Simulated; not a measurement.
Initial-state core-level shifts of the neptunium ion Np+ when its valence configuration changes from [Rn] 5f4 6d1 7s1. All-electron calculation, Dirac Kohn-Sham, LDA (Slater exchange, Perdew-Wang correlation), spin-unpolarised, spherical densities, finite nucleus; open shells fill j = l - 1/2 first; Fermi nuclear charge, rms radius 5.7436 fm. Program: a radial shooting solver on a logarithmic mesh with Libxc functionals. Shifts are changes of the shell-averaged eigenvalues in eV (positive: less bound); the change of the density at the nucleus, which sets a Mossbauer isomer shift, is in e/bohr^3, on a base of 6.725e+06.

valence,3s,4d,4f,5p,density at nucleus
5f3 6d1 7s1 7p1,-7.687,-7.596,-7.632,-7.360,+177.6
5f4 6d2,+1.323,+1.322,+1.319,+1.333,-204.7
5f4 7s1 7p1,-2.430,-2.429,-2.426,-2.433,+47.0
5f2 6d1 7s1 7p2,-16.228,-15.986,-16.069,-15.378,+391.9
5f3 6d1 7p2,-8.605,-8.515,-8.552,-8.275,-33.2
5f3 6d1 7s2,-6.737,-6.644,-6.681,-6.413,+377.4
5f4 6d1 7p1,-0.954,-0.957,-0.957,-0.956,-181.5
5f5 7s1,+4.442,+4.394,+4.424,+4.258,-104.9
5f3.5 6d1.5 7s1,-2.478,-2.441,-2.459,-2.340,+59.9

Time and hardware: 10 timed runs behind this needed 0.2 to 0.22 s of wall time each (median 0.22 s), on one thread (processor not recorded).
